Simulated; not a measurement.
Input (X2C-CCSD(T)/cc-pVTZ-DK):

Input:
```yaml
crystal:
  periodic: [false, false, false]
  atoms:
    - {symbol: Si, position_ang: [-0.04362925, -0.10656106, -0.73380769]}
    - {symbol: N, position_ang: [-1.25192159, 0.33087765, 0.63609330]}
    - {symbol: Si, position_ang: [-3.01057751, -0.26051184, 0.37655270]}
    - {symbol: O, position_ang: [1.38726937, 0.08089334, -0.06849524]}
    - {symbol: Si, position_ang: [3.06510860, 0.15188157, 0.03423185]}
    - {symbol: H, position_ang: [-0.41093693, -1.49558919, -1.03937126]}
    - {symbol: H, position_ang: [-0.39045845, 0.86451313, -1.77829261]}
    - {symbol: H, position_ang: [-0.88970937, -0.05313735, 1.51285712]}
    - {symbol: H, position_ang: [-3.24554216, -0.00895615, -1.05199958]}
    - {symbol: H, position_ang: [-2.94742179, -1.68270145, 0.73304547]}
    - {symbol: H, position_ang: [-3.82493725, 0.56524207, 1.27669704]}
    - {symbol: H, position_ang: [3.36402993, 0.57542251, 1.41190110]}
    - {symbol: H, position_ang: [3.52217963, 1.13797948, -0.96008507]}
    - {symbol: H, position_ang: [3.57731456, -1.19856625, -0.25405084]}
    - {symbol: H, position_ang: [-1.24184801, 1.34518134, 0.76693165]}
basis:
  gaussian:
    orbitals: cc-pVTZ-DK
total_charge: 1
magnetization: {spin_polarized: false}
correlation: {method: ccsd_t, electrons: outside_noble_gas}
```

Output:

```
Functional definition: HF
integrals: 2.67 GiB planned
1706 factors; integrals over basis functions are off by at most 1.4e-3 eV
1.67 GiB of device memory are held for the factors and their scratch space
mean field: 1.81 GiB planned
mean field evaluation 1: about -27308.1009 eV, gradient 5.9e1 eV
mean field evaluation 2: about -27308.4129 eV, gradient 6.0e1 eV
mean field evaluation 4: about -27315.4843 eV, gradient 4.8e0 eV
mean field evaluation 8: about -27315.5697 eV, gradient 2.7e-1 eV
mean field evaluation 16: about -27312.5079 eV, gradient 3.9e1 eV
mean field -27315.57034882 eV, -1003.8286951604 hartree, gradient 5.1e-6 eV, S^2 0.000000; 0 other end points of the search recorded, 0 dependent functions left out
17 core orbitals not correlated
reference -27315.57034882 eV, -1003.8286951604 hartree; 16, 16 occupied and 269, 269 virtual orbitals, 1706 factors
second order -22.22060980 eV of doubles, -0.00000000 eV of singles
coupled cluster: 13.06 GiB planned
cycle   1  -23.24162462 eV  change    -1.0e0 eV  update   1.1e-1
cycle   2  -23.91686551 eV  change   -6.8e-1 eV  update   3.2e-2
cycle   3  -24.03713645 eV  change   -1.2e-1 eV  update   1.5e-2
cycle   4  -24.02437561 eV  change    1.3e-2 eV  update   3.3e-3
cycle   5  -24.02403426 eV  change    3.4e-4 eV  update   1.5e-3
cycle   6  -24.02443454 eV  change   -4.0e-4 eV  update   3.8e-4
cycle   7  -24.02424084 eV  change    1.9e-4 eV  update   1.7e-4
cycle   8  -24.02420220 eV  change    3.9e-5 eV  update   5.3e-5
cycle   9  -24.02422327 eV  change   -2.1e-5 eV  update   2.1e-5
perturbative correction -0.78908188 eV, -0.0289982241 hartree
Total energy: -27340.38365397 eV, -1004.7405673056 hartree
Relativity: scalar
```

It need not be the lowest isomer of its formula.
